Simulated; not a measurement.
Coupled-cluster diagnostics for GaH2(NMe2) (C₂H₈GaN).

Geometry of the singlet (r2SCAN-D4/def2-SVP):

```tsv
atom	x (Å)	y (Å)	z (Å)
Ga1	-1.389	-1.077	0.726
H2	-2.755	-1.006	-0.017
H3	-1.006	-1.911	1.983
N4	-0.056	-0.044	0.029
C5	1.278	0.018	0.583
C6	-0.224	0.800	-1.134
H7	2.043	-0.300	-0.156
H8	1.368	-0.636	1.463
H9	1.544	1.048	0.896
H10	-1.249	0.726	-1.527
H11	-0.026	1.865	-0.898
H12	0.474	0.517	-1.948
```

Correlated methods freeze 12 core orbitals; core or outer-core shells of Ga are correlated, in sets that lack core-valence functions.

(1) Estimate the CCSD(T) correlation energy, the shares of MP2 and (T), T1 and the reference's ⟨S²⟩ for: charge 0, singlet, own geometry in def2-TZVP; and the rough time on 4 threads of Arm Neoverse V2 on a shared host.

Results:

(1) 
```csv
state,basis,correlation (eV),MP2 share (%),(T) share (%),T1,⟨S²⟩ (pure),wall time
"charge 0, singlet, own geometry",def2-TZVP,-23.231,91.9,3.8,0.015,0.00 (0.00),47 s
```
Customary marks for T1 are 0.02 (closed shells), 0.045 (open shells) and about 0.05 (3d metals). T1 stays under 0.02 throughout.
